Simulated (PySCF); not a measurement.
Species: C4HFNO2S (charge -1).
SMILES: `c1sc(C([O-])=O)nc1F`

Torsions of this conformer, `[O:1]=[C:2]([O-:3])[c:4]1[n:5][c:6]([F:7])[cH:8][s:9]1`: O1–C2–C4–N5 0°.

The closed-shell ground state was solved at several levels (PySCF, density fitting, gas phase, non-relativistic). Isolated species at its GFN2-xTB geometry, gas phase. No diffuse functions stand in pcSseg-1, which bears on an anion's orbital energies.

```json
{"level": "PBE0/pcSseg-1", "basis functions": "165", "total energy (Eh)": "-855.6360", "HOMO (eV)": "-2.24", "LUMO (eV)": "2.81", "gap (eV)": "5.05"}
{"level": "PBE0/def2-SVPD", "basis functions": "204", "total energy (Eh)": "-855.2723", "HOMO (eV)": "-2.60", "LUMO (eV)": "2.59", "gap (eV)": "5.19"}
```

Problem. Estimate the row for wB97X-D/def2-SVPD, a basis of 204 functions; the other rows only guide the guess.

Solution. Total energy -855.7329 Eh, HOMO -4.52 eV, LUMO 4.29 eV, gap 8.81 eV.

Problem. Over all these levels, which gives the widest orbital gap and which the narrowest?

Solution. wB97X-D/def2-SVPD (range-separated hybrid) has the widest, 8.81 eV, and PBE0/pcSseg-1 (global hybrid, 25 % exact exchange) the narrowest, 5.05 eV. Functional and basis both differ between the two, so the spread mixes both effects.

wB97X-D is run here without its empirical dispersion term; that term would change no orbital, density or response property at a fixed geometry.

Wall time of the runs with 10 atoms in the input: PBE0/pcSseg-1 NMR shielding, 59 s on one thread (processor not recorded); TDDFT PBE0/def2-SVPD, 79 s on one thread (processor not recorded); TDDFT wB97X-D/def2-SVPD, 95 s on one thread of AMD EPYC. This isn't a like-for-like benchmark. Some hosts were shared, so the times are rough.
